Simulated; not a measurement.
The numbers below are computed, except where a source is named.
Question: Coherent X-ray form factor from a spherical all-electron density. Level of theory: Dirac Kohn-Sham, BLYP, spin-unpolarised, spherical densities, finite nucleus; Fermi nuclear charge, rms radius of each element as measured or else 0.836 A^(1/3) + 0.57 fm (a radial shooting solver on a logarithmic mesh with Libxc functionals).

| sin(theta)/lambda (1/angstrom) | f0 (electrons) |
|---|---|
| 0.05 | 98.141 |
| 0.1 | 95.697 |
| 0.15 | 92.017 |
| 0.2 | 87.555 |
| 0.25 | 82.753 |
| 0.3 | 77.955 |
| 0.4 | 69.159 |
| 0.5 | 61.839 |
| 0.6 | 55.863 |
| 0.8 | 46.770 |
| 1 | 40.142 |
| 1.25 | 33.880 |
| 1.5 | 28.864 |
| 2 | 21.149 |

The species is in the configuration that NIST lists as its ground one. Which atom or ion scatters so?

Answer: The nobelium ion No3+, [Rn] 5f13. Extrapolating in s^2 from the first two rows gives f0(0) = 99.0, near the electron count 99; among species with that count, the fall with angle is slower the higher Z, and the table is that of Z = 102; from so few rows the species is fixed only to a neighbour or two.

The calculation behind this took 0.21 s (wall time) on one thread (processor not recorded).
